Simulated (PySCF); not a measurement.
Metal series M(amd)2, each in one or more spin states. Gas-phase values, no solvent. One relaxed conformer stands for each flexible species; it need not be the lowest. Multiplicities are imposed; where one is given, others were not computed.

Computed with PBE-D3(BJ)/def2-TZVP // PBE-D3(BJ)/def2-SVP (PySCF 2.14.0). 

```tsv
species	charge on the central atom (meta-Löwdin) (e)	spin population on the central atom (Mulliken)	mean distance from the central atom to its bonded neighbours (Å)	coordination number	charge on the central atom (Mulliken) (e)
M = Mn, multiplicity 4	0.79	3.11	2.130	6	[?]
M = Mn, multiplicity 6 ([Mn(formamidinato)2] (lower sextet))	1.09	[?]	[?]	6	0.57
M = Fe, multiplicity 5 ([Fe(formamidinato)2] (quintet; the order of the spin states depends on the level))	0.96	3.64	2.175	6	[?]
M = Co, multiplicity 2 ([Co(formamidinato)2] (doublet; the order of the spin states depends on the level))	0.67	0.92	2.054	6	[?]
```

**Question.** Complete the blanks.

**Answer.** 
- M = Mn, multiplicity 4, charge on the central atom (Mulliken) (e): 0.38
- M = Mn, multiplicity 6 ([Mn(formamidinato)2] (lower sextet)), spin population on the central atom (Mulliken): 4.86
- M = Mn, multiplicity 6 ([Mn(formamidinato)2] (lower sextet)), mean distance from the central atom to its bonded neighbours (Å): 2.244
- M = Fe, multiplicity 5 ([Fe(formamidinato)2] (quintet; the order of the spin states depends on the level)), charge on the central atom (Mulliken) (e): 0.38
- M = Co, multiplicity 2 ([Co(formamidinato)2] (doublet; the order of the spin states depends on the level)), charge on the central atom (Mulliken) (e): 0.17
